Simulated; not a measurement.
Neutral einsteinium, configuration [Hg] 5f11 6p4 7s2 7p2 (not the ground configuration).

Calculated with a radial shooting solver on a logarithmic mesh with Libxc functionals: Dirac Kohn-Sham, BLYP, spin-unpolarised, spherical densities, finite nucleus; open shells fill j = l - 1/2 first; Fermi nuclear charge, rms radius 5.85 fm (estimated from 0.836 A^(1/3) + 0.57 fm).

Energy parts (eV):
part                       energy
total                  -924354.17
kinetic                1181387.12
electron-nucleus      -2431129.36
Hartree                 340381.41
exchange-correlation    -14993.34

Orbitals (lengths in bohr, moments of r in powers of bohr; r(max) is where P^2 peaks):
orbital  occ.  eigenvalue (eV)    r(max)   <1/r>
1s1/2       2        -138607.1  0.007067   140.6
2s1/2       2        -26643.99   0.04325   36.19
2p1/2       2        -25798.31   0.03013   36.24
2p3/2       4        -20247.98   0.04002   24.83
3s1/2       2        -6885.137    0.1226   13.04
3p1/2       2        -6489.621    0.1129   12.97
3p3/2       4        -5186.380    0.1323   9.941
3d3/2       4        -4561.114    0.1011   9.846
3d5/2       6        -4308.720    0.1062   9.284
4s1/2       2        -1831.799    0.2719   5.598
4p1/2       2        -1647.652    0.2670   5.494
4p3/2       4        -1295.518    0.3039   4.455
4d3/2       4        -1003.730    0.2906   4.282
4d5/2       6        -940.8601    0.3008   4.084
4f5/2       6        -556.2974    0.2515   3.843
4f7/2       8        -538.9509    0.2559   3.769
5s1/2       2        -425.1200    0.5544   2.537
5p1/2       2        -349.3796    0.5659   2.426
5p3/2       4        -259.0132    0.6397   2.028
5d3/2       4        -147.9784    0.6786   1.808
5d5/2       6        -134.6007    0.7020   1.728
5f5/2       6         -14.3582    0.8400   1.214
5f7/2       5         -12.5113    0.8578   1.177
6s1/2       2         -66.7215     1.164   1.061
6p1/2       2         -43.9893     1.258  0.9461
6p3/2       2         -29.4234     1.464  0.7785
7s1/2       2          -7.0560     2.891  0.3811
7p1/2       2          -3.0615     3.537  0.2972
7p3/2       0          -1.8374     4.285  0.2411

The highest occupied level is 7p1/2 at -3.062 eV. The electron density at the nucleus is 1.121e+07 e/bohr^3. The density falls to 0.001 e/bohr^3 at r = 5.51 bohr.

Cost: the calculation behind this took 0.29 s (wall time) on one thread (processor not recorded).
